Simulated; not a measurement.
C7H4BrCoO2⁺, that is Co(C5H4Br)(CO)2 with one electron fewer. Total charge 1; doublet. Geometry r2SCAN-D4/def2-SVP; atoms count from 1.

```csv
atom,x (Å),y (Å),z (Å)
Co1,-0.437,0.658,0.151
C2,-0.449,-1.463,0.105
Br3,-1.575,-2.658,0.967
C4,-0.615,-0.969,-1.223
C5,0.510,-0.154,-1.509
C6,1.418,-0.205,-0.370
C7,0.827,-0.995,0.627
H8,-1.480,-1.146,-1.865
H9,0.697,0.372,-2.448
H10,2.382,0.303,-0.302
H11,1.232,-1.232,1.612
C12,-1.281,0.808,1.747
O13,-1.782,0.869,2.763
C14,0.092,2.372,-0.065
O15,0.460,3.440,-0.190
```

**Question.** Estimate the Mulliken populations from the PBE0/def2-TZVP orbitals of the program.

**Answer.** 
| atom | charge (e) | spin (α − β) | d electrons |
| --- | --- | --- | --- |
| Co1 | 0.32 | 1.10 | 7.70 |
| C2 | 0.18 | -0.09 | – |
| Br3 | 0.09 | -0.02 | – |
| C4 | -0.20 | 0.11 | – |
| C5 | -0.06 | -0.09 | – |
| C6 | -0.10 | 0.01 | – |
| C7 | -0.15 | 0.02 | – |
| H8 | 0.20 | 0.00 | – |
| H9 | 0.20 | 0.00 | – |
| H10 | 0.19 | 0.00 | – |
| H11 | 0.20 | 0.00 | – |
| C12 | 0.01 | -0.02 | – |
| O13 | 0.05 | 0.00 | – |
| C14 | 0.02 | -0.02 | – |
| O15 | 0.05 | 0.00 | – |
Mulliken values depend strongly on the basis.

**Question.** Where does the spin sit?

**Answer.** Summed by element: Co 1.10, C -0.09, Br -0.02, H 0.00, O 0.01, of 1 unpaired in all. Largest on single atoms: Co1 1.10, C4 0.11, C5 -0.09.

**Question.** And the Mayer bond orders between heavy atoms (over 0.3)?

**Answer.** Co1–C2 0.41 (2.12 Å); Co1–C4 0.38 (2.14 Å); Co1–C5 0.49 (2.08 Å); Co1–C6 0.39 (2.11 Å); Co1–C7 0.38 (2.14 Å); Co1–C12 0.78 (1.81 Å); Co1–C14 0.78 (1.81 Å); C2–Br3 1.22 (1.85 Å); C2–C4 1.14 (1.43 Å); C2–C7 1.01 (1.46 Å); C4–C5 1.26 (1.42 Å); C5–C6 1.07 (1.46 Å); C6–C7 1.31 (1.40 Å); C12–O13 2.44 (1.14 Å); C14–O15 2.44 (1.14 Å).
